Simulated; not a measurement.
Basis sets compared for ZrCp2(SeMe)2 (C₁₂H₁₆Se₂Zr). Total charge 0; singlet. Geometry PBE-D4/def2-SVP. The program on 2 threads of AMD EPYC 7R13 on a shared host and a share (18 GiB) of an NVIDIA H100 80GB HBM3; times are rough, and most runs start from earlier orbitals.

Cartesian coordinates in Å:
```
Zr 0.021 0.004 0.507
C -1.267 0.205 2.679
C -0.156 1.099 2.740
C 1.038 0.315 2.769
C 0.665 -1.060 2.712
C -0.762 -1.127 2.653
H -2.325 0.494 2.667
H -0.216 2.194 2.779
H 2.061 0.701 2.845
H 1.350 -1.917 2.718
H -1.363 -2.041 2.591
C 0.742 0.679 -1.824
C 1.889 0.098 -1.207
C 2.268 0.928 -0.115
C 1.367 2.042 -0.073
C 0.432 1.891 -1.133
H 0.205 0.277 -2.691
H 2.388 -0.830 -1.504
H 3.121 0.757 0.552
H 1.400 2.875 0.641
H -0.388 2.580 -1.365
Se 0.180 -2.566 -0.070
C 0.127 -2.723 -2.038
H -0.787 -2.244 -2.435
H 0.103 -3.802 -2.282
H 1.021 -2.271 -2.509
Se -2.490 0.537 -0.127
C -2.620 0.703 -2.093
H -2.067 1.586 -2.464
H -3.692 0.828 -2.334
H -2.247 -0.211 -2.591
```

In the def2 sets Zr takes a core potential; there is no spin–orbit coupling. Single mean-field runs in def2-TZVP are fitted with def2-universal-jkfit.

Binding counts from free atoms (Zr triplet, C triplet, H doublet, Se triplet) in the same basis, without a counterpoise term.

| level | functions | energy (Eh) | HOMO (eV) | LUMO (eV) | binding per atom (eV) | wall time |
| --- | --- | --- | --- | --- | --- | --- |
| PBE-D4/def2-SVP | 343 | -5315.0167 | -4.47 | -2.19 | – | 20 s |
| PBE0-D4/def2-SVP | 343 | -5315.2066 | -5.44 | -1.49 | 4.72 | 17 s |

Question: Estimate the rows for PBE-D4/def2-TZVP, PBE0-D4/def2-TZVP (with forces).

Answer: 
```
                          level  functions  energy (Eh)  HOMO (eV)  LUMO (eV)  binding per atom (eV)  wall time
               PBE-D4/def2-TZVP        604   -5316.1094      -4.58      -2.27                      –       28 s
PBE0-D4/def2-TZVP (with forces)        604   -5316.2933      -5.51      -1.53                   4.67       25 s
```
